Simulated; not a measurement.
Reactions of CH₉NSiSn, SMILES `[CH3][SnH2][SiH2]N`.

Isolated molecules relaxed with PBE0-D4/def2-TZVP; ΔE leaves out vibrations. CBS: MP2 limit from def2 TZ/QZ plus the TZ coupled-cluster correction, frozen cores. This one scheme is used for every species. Functionals use def2-TZVPP. B3LYP here is the variant with VWN-RPA as its local correlation; programs differ in this. Elements past krypton have def2 core potentials. For Ge, Se, Sn outer-core shells are correlated without core-valence functions, which leaves a few kJ/mol of doubt a bond. Scalar relativity is left out up to krypton. One conformer a species, not always the lowest. Close contacts that the SMILES don't draw, and that count in the energies: H···Al 2.00 Å in `N[SiH2][AlH][S][SiH3]`; O···B 1.75 Å in `BC(C)=O`.

| reaction | CCSD(T)/CBS(def2) (kJ/mol) |
| --- | --- |
| `[CH3][SnH2][SiH2]N` + `N=COC[SeH]` → `[CH3][SnH2][O]C=N` + `N[SiH2]C[SeH]` | -116 |
| `[CH3][SnH2][SiH2]N` + `[F][AlH][S][SiH3]` → `N[SiH2][AlH][S][SiH3]` + `[CH3][SnH2][F]` | 143 |
| `[CH3][SnH2][SiH2]N` + `C[SiH2]OP` → `N[SiH2]OP` + `C[SiH2][SnH2][CH3]` | ? |
| `[CH3][SnH2][SiH2]N` + `O[SiH2][O][GeH3]` → `N[SiH2][O][GeH3]` + `[CH3][SnH2][SiH2]O` | 7 |
| `[CH3][SnH2][SiH2]N` + `C=N` → `N=C[SiH2]N` + `[CH3][SnH3]` | 27 |
| `[CH3][SnH2][SiH2]N` + H₂ → `N[SiH3]` + `[CH3][SnH3]` | 3 |
| `[CH3][SnH2][SiH2]N` + HCl → `[CH3][SnH2][Cl]` + `N[SiH3]` | -81 |
| `[CH3][SnH2][SiH2]N` + `[SiH3]C[Se][SiH3]` → `[CH3][SnH2][CH2][SiH3]` + `N[SiH2][Se][SiH3]` | -106 |
| `[CH3][SnH2][SiH2]N` + `F[SiH]([SiH3])S` → `CS[SiH](F)[SiH3]` + `N[SiH2][SnH3]` | ? |
| `[CH3][SnH2][SiH2]N` + `BC(C)=O` → `[BH2][SnH2][CH3]` + `CC(=O)[SiH2]N` | ? |

Question: Fill in the missing values. (Estimate.)

Answer: The calculation gave: `[CH3][SnH2][SiH2]N` + `C[SiH2]OP` → `N[SiH2]OP` + `C[SiH2][SnH2][CH3]`: -26.4 kJ/mol; `[CH3][SnH2][SiH2]N` + `F[SiH]([SiH3])S` → `CS[SiH](F)[SiH3]` + `N[SiH2][SnH3]`: +38.7 kJ/mol; `[CH3][SnH2][SiH2]N` + `BC(C)=O` → `[BH2][SnH2][CH3]` + `CC(=O)[SiH2]N`: +48.4 kJ/mol.

Largest T1 diagnostic: 0.017, for `BC(C)=O`.

Wall-clock times of runs on species here (2 to 14 atoms): PBE0-D4/def2-TZVPP single point (29 runs), 0.05 to 8 s each on 2 to 4 threads, plus one NVIDIA H100 GPU for 2 of the runs; CCSD(T)/def2-TZVPP single point (29 runs), 0.1 s to 9.4 min each on 2 to 4 threads, plus one NVIDIA H100 GPU for 2 of the runs. They ran on various AMD EPYC, Arm Neoverse and Intel Xeon processors (where recorded). Some hosts and some GPUs were shared, so the times are rough. The program was a development build.
